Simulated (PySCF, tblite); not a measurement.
Compound: C5H11AsSi.
SMILES: `C(/C[AsH][SiH3])=C/C=C`

Jobs on this species (18 atoms, 88 electrons) with PySCF (density fitting). Hardware of each: one thread of an Arm Neoverse N1, no GPU (shared host). The host was shared with other jobs, so the times are rough.

Task: Rank these jobs by wall time, shortest first.
C. PBE0/pcSseg-1; shieldings, charges and field gradients; 205 basis functions
D. CAM-B3LYP/def2-SVPD; 8 singlets by full TDDFT, 3 Tamm–Dancoff triplets, polarisability; 250 basis functions

Result: C (72 s), D (2.4 min).

All jobs:

```csv
level and settings,work,basis functions,SCF cycles,wall time
PBE0/pcSseg-1,"shieldings, charges and field gradients",205,12,72 s
CAM-B3LYP/def2-SVPD,"8 singlets by full TDDFT, 3 Tamm–Dancoff triplets, polarisability",250,12,2.4 min
```
